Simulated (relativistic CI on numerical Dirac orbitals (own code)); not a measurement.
Inner-shell lines of Yb LXIV

These numbers are calculated, not measured: Dirac-Coulomb-Breit CI, KLI orbitals optimised for each configuration, QED by a radiative potential, valence Slater integrals scaled by 0.9 (own radial code, finite nucleus).

CI space: 1s2 2s2 2p3, 1s 2s2 2p4, 1s 2s2 2p3 3p, 1s2 2s 2p4, 1s 2s 2p5, 1s 2s 2p4 3p. Levels of other configurations are missing.

The table holds the strongest lines. The upper levels have an inner-shell vacancy. Auger decay, open to those above the ionisation limit, is not computed, and radiative decays to configurations outside the model are missing too. Absolute energies can be off by a few tenths of a per cent, and at this charge the scaling can make term splittings too narrow, so close lines can change order. LS names give the leading component, which can be well under half, for lower levels too. Brackets number the levels in order of energy.

| E (eV) | Upper | Lower | A (s⁻¹) | gA (s⁻¹) |
| --- | --- | --- | --- | --- |
| 51783.2 | 1s 2s 2p5 4P°_5/2 [21] | 1s2 2s 2p4 2D_5/2 [10] | 6.02e+15 | 3.61e+16 |
| 51806.8 | 1s 2s2 2p4 4P_5/2 [14] | 1s2 2s2 2p3 2D°_5/2 [3] | 6.35e+15 | 3.81e+16 |
| 51818.8 | 1s 2s 2p5 4P°_5/2 [21] | 1s2 2s 2p4 4P_3/2 [9] | 7.31e+15 | 4.39e+16 |
| 51826.8 | 1s 2s2 2p4 4P_5/2 [14] | 1s2 2s2 2p3 4S°_3/2 [2] | 7.55e+15 | 4.53e+16 |
| 51836.5 | 1s 2s 2p5 4P°_3/2 [27] | 1s2 2s 2p4 4P_1/2 [13] | 9.28e+15 | 3.71e+16 |
| 51842.6 | 1s 2s2 2p4 2D_5/2 [18] | 1s2 2s2 2p3 2P°_3/2 [8] | 9.48e+15 | 5.69e+16 |
| 51858.1 | 1s 2s2 2p4 2P_3/2 [15] | 1s2 2s2 2p3 2D°_5/2 [3] | 1.16e+16 | 4.66e+16 |
| 52917.3 | 1s 2s 2p5 4P°_5/2 [21] | 1s2 2s 2p4 4P_5/2 [5] | 1.26e+16 | 7.57e+16 |
| 52939.3 | 1s 2s 2p5 2P°_1/2 [23] | 1s2 2s 2p4 2P_3/2 [7] | 2.24e+16 | 4.48e+16 |
| 52951.9 | 1s 2s2 2p4 2P_3/2 [15] | 1s2 2s2 2p3 2P°_3/2 [1] | 2.54e+16 | 1.02e+17 |
| 52968.4 | 1s 2s2 2p4 2D_5/2 [18] | 1s2 2s2 2p3 2D°_5/2 [3] | 1.24e+16 | 7.43e+16 |
| 52979.1 | 1s 2s2 2p4 2D_3/2 [20] | 1s2 2s2 2p3 2P°_1/2 [4] | 7.63e+15 | 3.05e+16 |
| 52981.9 | 1s 2s 2p5 4P°_3/2 [27] | 1s2 2s 2p4 2D_5/2 [10] | 1.96e+16 | 7.83e+16 |
| 52984.3 | 1s 2s 2p5 2P°_3/2 [22] | 1s2 2s 2p4 4P_5/2 [5] | 1.84e+16 | 7.38e+16 |
| 52985.5 | 1s 2s2 2p4 4P_3/2 [17] | 1s2 2s2 2p3 4S°_3/2 [2] | 7.82e+15 | 3.13e+16 |
| 52991.9 | 1s 2s 2p5 2P°_3/2 [24] | 1s2 2s 2p4 2P_3/2 [7] | 1.20e+16 | 4.80e+16 |
| 53009.3 | 1s 2s 2p5 4P°_1/2 [26] | 1s2 2s 2p4 4P_3/2 [9] | 2.26e+16 | 4.51e+16 |
| 53012.6 | 1s 2s2 2p4 2P_1/2 [19] | 1s2 2s2 2p3 4S°_3/2 [2] | 2.11e+16 | 4.21e+16 |
| 53025.5 | 1s 2s2 2p4 2D_3/2 [20] | 1s2 2s2 2p3 2D°_5/2 [3] | 1.42e+16 | 5.68e+16 |
| 53038.2 | 1s 2s2 2p4 4P_1/2 [25] | 1s2 2s2 2p3 2P°_3/2 [8] | 2.63e+16 | 5.26e+16 |

Cost: the calculation behind this took 0.22 s of wall time on one thread (processor not recorded).
